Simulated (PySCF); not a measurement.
Computed XPS line lists of a few unrelated compounds.

Level of theory: delta-SCF UKS SCAN, pcX-2 on the ionised atom, pcseg-1 elsewhere, spin-free X2C in PySCF 2.14.0. Geometries: PBE0-D3(BJ)/def2-SVP; isolated species, one conformer each.

Line lists (1s up to Mg, 2p3/2 beyond, nothing for Al; areas count atoms within a level, one atom standing for each set equivalent by bonding):
1. C 1s: 288.90 (area 1), 290.54 (area 1), 291.70 (area 1), 292.01 (area 2) eV; N 1s: 406.17 eV
2. C 1s: 294.06 (area 1), 294.28 (area 1) eV; F 1s: 693.26 eV; Cl 2p3/2: 206.79 eV
3. C 1s: 295.78 (area 1), 297.61 (area 1), 297.74 (area 1) eV; N 1s: 414.23 eV

Structures:
A. `C[N+]1(C)CC[CH2][AlH2-]1`
B. `FCC(Cl)Cl`
C. `C[NH2+]CC`

Task: Match each list to its structure.

Result: 
- 1 = A: no other candidate has these counts of sites. C 1s: 288.90 ring CH2 carbon, 290.54 ring CH2 carbon, 291.70 sp3 carbon bound to nitrogen, 292.01 N-methyl carbon (×2); N 1s: 406.17 nitrogen bonded to Al and 3 C.
- 2 = B: no other candidate has this set of levels. C 1s: 294.06 sp3 C–F carbon, 294.28 CHCl2 carbon; F 1s: 693.26 alkyl fluorine; Cl 2p3/2: 206.79 alkyl chlorine (×2).
- 3 = C: no other candidate has these counts of sites. C 1s: 295.78 methyl carbon, 297.61 sp3 carbon bound to nitrogen, 297.74 N-methyl carbon; N 1s: 414.23 ammonium nitrogen.

For 2p shells one spin-free hole was relaxed; a mean-field spin–orbit operator and the ground-state splitting of the three 2p orbitals were then diagonalised within the shell. The shell's mean is (2 × 2p3/2 + 2p1/2)/3, and the degeneracies 2j + 1 give areas of 2:1.

Time and hardware: 3 timed runs behind this (inputs of 8 to 21 atoms) took 18 s to 2.4 min of wall time each, on one thread of Arm Neoverse V2 (where recorded). Some hosts were shared, so the times are rough.
